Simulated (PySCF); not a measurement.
These 5 structures share the formula C7H10Ge. Method: PySCF, PBE0-D3(BJ)/def2-SVP geometry optimisation, gas phase. One conformer each; no zero-point energy, no entropy. No frequencies were run at this level. Point groups hold within 0.08 Å.

Question: Order them by energy at this level, lowest first, and give relative energies in kcal/mol.
A. `CC#C[C@H]1C=C[CH2][GeH2]1`
B. `C=CC#C/C=[C](\C)[GeH3]`
C. `[CH2:1]=[C:2]([CH3:3])[C:4]1=[CH:5][CH:6]=[CH:7][GeH2:8]1` with C1–C2–C4–C5 180°
D. `CC#CC1=C[CH2][GeH2][CH2]1`
E. `[CH2:1]=[C:2]([CH3:3])[GeH:4]1[CH:5]=[CH:6][CH:7]=[CH:8]1` with C1–C2–Ge4–C5 1°

Answer: C (0.0), E (6.4), D (10.1), A (16.0), B (36.5).

As drawn, the highest has a C≡C bond, which the lowest lacks.

```tsv
SMILES	E (Eh)	E rel (kcal/mol)	dipole (D)	point group	A, B, C (MHz)
C=C(C)[C]1=CC=[CH][GeH2]1	-2348.67386	0.0	0.66	Cs	2507, 1128, 789.6
C=[C](C)[GeH]1[CH]=CC=[CH]1	-2348.66372	6.4	0.49	C1	2935, 1107, 988.5
CC#CC1=C[CH2][GeH2][CH2]1	-2348.65771	10.1	0.63	near Cs	4716, 569.8, 516.6
CC#C[C@H]1C=C[CH2][GeH2]1	-2348.64837	16.0	0.39	C1	2562, 829.2, 688.2
C=CC#C/C=[C](\C)[GeH3]	-2348.61569	36.5	0.67	–	5789, 392.1, 369.7
```

Q: As an exercise, what shares would exp(−E/RT) give at 2000 K from these electronic energies alone (no entropy, no degeneracies)?

A: RT = 3.974 kcal/mol: C=C(C)[C]1=CC=[CH][GeH2]1 77.1 %, C=[C](C)[GeH]1[CH]=CC=[CH]1 15.5 %, CC#CC1=C[CH2][GeH2][CH2]1 6.0 %, CC#C[C@H]1C=C[CH2][GeH2]1 1.4 %, C=CC#C/C=[C](\C)[GeH3] under 0.1 %.

Timing: 5 timed runs behind this (PBE0-D3(BJ)/def2-SVP geometry optimisation; inputs of 18 atoms) took 68 s to 6.9 min of wall time each (median 3.6 min), on one thread of various Arm Neoverse processors (where recorded). Some hosts were shared, so the times are rough.
